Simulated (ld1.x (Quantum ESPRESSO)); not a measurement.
## curium (Cm): TM pseudisation with PBE, scalar-relativistic reference atom.

ld1.x (Quantum ESPRESSO) 7.5 input, shortened:

```
&input
   title='Cm', zed=96., rel=1, dft='PBE', iswitch=3,
   config='[Rn] 5f7 6d1 7s1.5 7p0.5'
 /
 &inputp
   pseudotype=2, tm=.true., lloc=-1, rcloc=2.90,
   nlcc=.true.
 /
3
7S  1  0   1.50   0.00  2.90  2.90  0.0
7P  2  1   0.50   0.00  3.85  3.85  0.0
6D  3  2   1.00   0.00  3.35  3.35  0.0
 &test
   configts(1)='6d1 7s1.5 7p0.5'
 /
```

All-electron outer shells of the reference configuration (PBE, scalar-relativistic, ld1.x):

```json
{"shell": "6p", "level (eV)": "-26.76", "outermost node (bohr)": "0.82", "outermost maximum (bohr)": "1.49"}
{"shell": "5f", "level (eV)": "-7.60", "outermost node (bohr)": "0.40", "outermost maximum (bohr)": "0.91"}
{"shell": "7s", "level (eV)": "-5.03", "outermost node (bohr)": "1.60", "outermost maximum (bohr)": "3.23"}
{"shell": "6d", "level (eV)": "-2.62", "outermost node (bohr)": "0.98", "outermost maximum (bohr)": "2.22"}
{"shell": "7p", "level (eV)": "-1.48", "outermost node (bohr)": "2.05", "outermost maximum (bohr)": "4.70"}
```

What the tests gave:

* Cutoffs needed: 10 Ry and 15 Ry (the cutoffs (Ry, on a coarse ladder) from which the occupation-weighted sum of valence levels, in a spherical-Bessel basis at the reference potential, stays within 10 and 1 mRy of its value at 400 Ry)
* Ghost test: ghost state, extra bound levels that the all-electron valence spectrum of the same l lacks: s at -15.1 eV; a true bound ghost makes a file unfit for plane-wave use (spherical-Bessel basis up to 400 Ry, 20 bohr box)
* Largest excitation error: -77 meV (all-electron minus pseudo) for 6d1 7s0 7p0, out of 7 test configurations

Generation and tests took about 2.4 s on one core of a shared server CPU.
